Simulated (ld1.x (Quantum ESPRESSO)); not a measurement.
# Building the ultrasoft potential for potassium (LDA (PZ), scalar-relativistic).

ld1.x (Quantum ESPRESSO) 7.5 input, shortened:

```
&input
   title='K', zed=19., rel=1, dft='PZ', iswitch=3,
   config='[Ar] 3d0 4s0.75 4p0'
 /
 &inputp
   pseudotype=3, tm=.true., lloc=-1, rcloc=4.20,
   nlcc=.true., new_core_ps=.true., rcore=1.05
 /
6
3S  1  0   2.00   0.00  1.70  1.90  0.0
4S  2  0   0.75   0.00  1.70  1.90  0.0
3P  2  1   6.00   0.00  2.00  2.60  0.0
4P  3  1   0.00   0.00  2.00  2.60  0.0
3D  3  2   0.00   0.00  4.55  4.80  0.0
3D  3  2   0.00   0.80  4.55  4.80  0.0
 &test
   configts(1)='3s2 3p6 3d0 4s0.75 4p0'
 /
```

All-electron outer shells of the reference configuration (LDA (PZ), scalar-relativistic, ld1.x):

```json
{"shell": "2s", "level (eV)": "-353.65", "outermost node (bohr)": "0.11", "outermost maximum (bohr)": "0.32"}
{"shell": "2p", "level (eV)": "-281.42", "outermost node (bohr)": "–", "outermost maximum (bohr)": "0.26"}
{"shell": "3s", "level (eV)": "-36.56", "outermost node (bohr)": "0.48", "outermost maximum (bohr)": "1.07"}
{"shell": "3p", "level (eV)": "-20.21", "outermost node (bohr)": "0.45", "outermost maximum (bohr)": "1.15"}
{"shell": "4s", "level (eV)": "-3.41", "outermost node (bohr)": "1.58", "outermost maximum (bohr)": "3.88"}
{"shell": "4p", "level (eV)": "-1.63", "outermost node (bohr)": "1.86", "outermost maximum (bohr)": "5.30"}
{"shell": "3d", "level (eV)": "-0.68", "outermost node (bohr)": "–", "outermost maximum (bohr)": "4.98"}
```

Question: Does the generator finish with these settings?

Answer: No. ld1.x (Quantum ESPRESSO) 7.5 stopped with "run_pseudo: Errors in PS-KS equation": the pseudo-atom solver did not find the valence states with the expected number of nodes, which is the usual sign of a ghost state. Before that it printed "Warning: n=1, l=0 expected 0 nodes, found 1".

The run behind this lasted 0.57 s of wall time on one thread (processor not recorded).
